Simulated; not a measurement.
Species: Th V. Configuration: [Rn] (the NIST ground configuration).

Method: Dirac Kohn-Sham, revPBE, spin-unpolarised, spherical densities, finite nucleus; Fermi nuclear charge, rms radius 5.7848 fm; computed with a radial shooting solver on a logarithmic mesh with Libxc functionals.

Energy parts (eV):
part                       energy
total                  -721652.20
kinetic                 872688.60
electron-nucleus      -1849106.53
Hartree                 267251.74
exchange-correlation    -12486.01

Orbitals (lengths in bohr, moments of r in powers of bohr; <r^-3> diverges for s and p1/2; r(90%) holds 90 % of the orbital's charge):
orbital  occ.  eigenvalue (eV)      <r>  <r^-3>      <r^2>  r(90%)  small-component weight
1s1/2       2        -109700.0  0.01411       -  0.0002787  0.0261                1.21e-01
2s1/2       2        -20349.17  0.05847       -   0.004120  0.0924                2.84e-02
2p1/2       2        -19626.18  0.04746       -   0.002849  0.0801                2.85e-02
2p3/2       4        -16193.80  0.05741   32620   0.004017  0.0933                2.43e-02
3s1/2       2        -5124.234   0.1521       -    0.02664   0.225                9.71e-03
3p1/2       2        -4791.918   0.1430       -    0.02397   0.216                9.67e-03
3p3/2       4        -4005.797   0.1610    8014    0.03013   0.241                8.44e-03
3d3/2       4        -3468.953   0.1390    1422    0.02268   0.216                8.33e-03
3d5/2       6        -3307.597   0.1443    1108    0.02432   0.223                8.02e-03
4s1/2       2        -1312.985   0.3316       -     0.1243   0.475                3.49e-03
4p1/2       2        -1163.550   0.3303       -     0.1243   0.479                3.39e-03
4p3/2       4        -960.9618   0.3663    2086     0.1524   0.529                2.92e-03
4d3/2       4        -720.0144   0.3643   345.2     0.1530   0.540                2.71e-03
4d5/2       6        -682.5286   0.3752   262.0     0.1621   0.556                2.59e-03
4f5/2       6        -366.5344   0.3676   63.49     0.1588   0.572                2.25e-03
4f7/2       8        -356.9769   0.3731   59.58     0.1635   0.580                2.20e-03
5s1/2       2        -314.7223   0.6983       -     0.5450   0.986                1.09e-03
5p1/2       2        -257.7275   0.7286       -     0.5961    1.04                9.98e-04
5p3/2       4        -211.3131   0.8073   476.3     0.7313    1.15                8.42e-04
5d3/2       4        -127.5477   0.9124   64.15     0.9452    1.33                6.57e-04
5d5/2       6        -120.6981   0.9405   48.10      1.004    1.37                6.23e-04
6s1/2       2         -77.9537    1.520       -      2.572    2.15                2.74e-04
6p1/2       2         -61.1359    1.677       -      3.138    2.38                2.25e-04
6p3/2       4         -52.7293    1.863   85.53      3.868    2.64                1.85e-04

The highest occupied level is 6p3/2 at -52.729 eV. The electron density at the nucleus is 5.22e+06 e/bohr^3.

Timing: the run behind this took 0.22 s on one thread of Arm Neoverse N1. The host was shared with other jobs, which can slow a run.
